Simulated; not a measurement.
Reaction (redistribution): `FB(Cl)O[SiH3]` + `CBC(C)C` → `CB(F)O[SiH3]` + `CC(C)BCl`

Calculated with an electronic-structure code (gas phase, PBE0-D4/def2-TZVP geometries, no zero-point term in ΔE). CCSD(T)/CBS adds triple-zeta CCSD(T) − MP2 to the extrapolated MP2 energy (def2 sets, frozen cores). This one scheme is used for every species. One conformer a species, not always the lowest.

| species | HF/def2-QZVPP energy (Eh) |
| --- | --- |
| `FB(Cl)O[SiH3]` | -949.51876 |
| `CBC(C)C` | -182.63331 |
| `CB(F)O[SiH3]` | -529.59397 |
| `CC(C)BCl` | -602.56928 |

(1) Work out ΔE.

Largest T1 diagnostic among the species: 0.012.

## Answers

(1) ΔE = (-529.59397) + (-602.56928) − (-949.51876) − (-182.63331) = -0.01118 Eh = -0.30 eV. CCSD(T)/CBS gives -0.35 eV.

In def2-TZVPP, CCSD(T) changes the Hartree–Fock value by −0.03 eV (the triples alone add −0.01 eV) and MP2 changes it by −0.03 eV. Leaving LDA and LC-ωPBE aside and taking each functional with its dispersion term where it has one, the values, not all of them listed here, spread over 0.03 eV, from B2PLYP to revPBE-D4.

Wall times of runs on species here: PBE0-D4/def2-TZVP vibrational analysis (4 runs), 2 to 4.8 min each. They ran on 2 to 4 threads of Arm Neoverse V1 (where recorded), plus one NVIDIA H100 GPU for one of the runs. Some shared hosts and GPUs; development build.
